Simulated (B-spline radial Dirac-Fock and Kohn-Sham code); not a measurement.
**Diagram lines of Cm⁺**

System: the Cm⁺ ion, [Rn] 5f6 6d1 7s2 (not the ground configuration).

Input file task.json (cfg lists n, l and occupation; rrms is the nuclear radius in fm):

```json
{"items": [{
  "Z": 96,
  "q": 1,
  "cfg": [[1, 0, 2], [2, 0, 2], [2, 1, 6], [3, 0, 2], [3, 1, 6], [3, 2, 10], [4, 0, 2], [4, 1, 6], [4, 2, 10], [4, 3, 14], [5, 0, 2], [5, 1, 6], [5, 2, 10], [5, 3, 6], [6, 0, 2], [6, 1, 6], [6, 2, 1], [7, 0, 2]],
  "A": 247,
  "rrms": 5.8153,
  "do": ["binding"]
}]}
```

Launch: `python xray_run.py task.json out`

The computed values come from an atomic code on a B-spline grid: ΔSCF Dirac-Fock with Breit, self-energy and vacuum polarisation, finite nucleus, configuration average. A line energy is the difference of two single-hole energies; the list is a selection of electric-dipole transitions between resolved j subshells. Correlation and solid-state effects are left out.

```csv
line,energy (keV),wavelength (Å)
Kβ2',127.015,0.097614
Kβ2'',126.720,0.097841
Kβ1,123.382,0.10049
Kβ3,122.282,0.10139
Kα1,109.259,0.11348
Kα2,104.577,0.11856
Lγ4,24.290,0.51043
Lγ6,23.523,0.52707
Lγ3,23.318,0.53171
Lγ2,23.023,0.53853
Lγ1,22.727,0.54553
Lγ5,21.960,0.56459
```
